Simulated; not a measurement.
Gas-phase electronic energies from the program, PBE0-D4/def2-TZVP geometries. CCSD(T)/CBS adds triple-zeta CCSD(T) − MP2 to the extrapolated MP2 energy (def2 sets, frozen cores). Functionals use def2-TZVPP. B3LYP here is the variant with VWN-RPA as its local correlation; programs differ in this. One conformer a species, not always the lowest.

Reaction (isomerisation): `CC1=C[SiH2][SiH2]1` → `C#C[SiH2]C[SiH3]`

Is it downhill or uphill in electronic energy at CCSD(T)/CBS, and by how much? (Best estimate.)

The calculation gave: Uphill: ΔE = +31.4 kJ/mol.

What do these levels give: PBE-D4, r2SCAN-D4, PBE0-D4, B3LYP-D4, PBE0, HF/CBS(def2)? (Estimate.)

The program gave: PBE-D4 67.5, r2SCAN-D4 48.4, PBE0-D4 68.5, B3LYP-D4 36.0, PBE0 65.6, HF/CBS(def2) 7.0 kJ/mol.

Largest T1 diagnostic among the species: 0.012.

The D4 term adds +5.8 kJ/mol with B3LYP and +2.9 kJ/mol with PBE0; it sums over pairs of atoms, weighted by their polarisabilities, and B3LYP, whose exchange is more repulsive, gets the larger term. In def2-TZVPP, CCSD(T) changes the Hartree–Fock value by +22.6 kJ/mol (the triples alone add +3.5 kJ/mol) and MP2 changes it by +16.2 kJ/mol.

Wall-clock times of runs on species here (13 atoms): PBE-D4/def2-TZVPP single point (2 runs), 3.1 to 3.5 s each; CCSD(T)/def2-TZVPP single point (2 runs), 3.5 to 3.7 min each. They ran on 4 threads of Arm Neoverse V1. The hosts were shared, so the times are rough. The program was a development build.
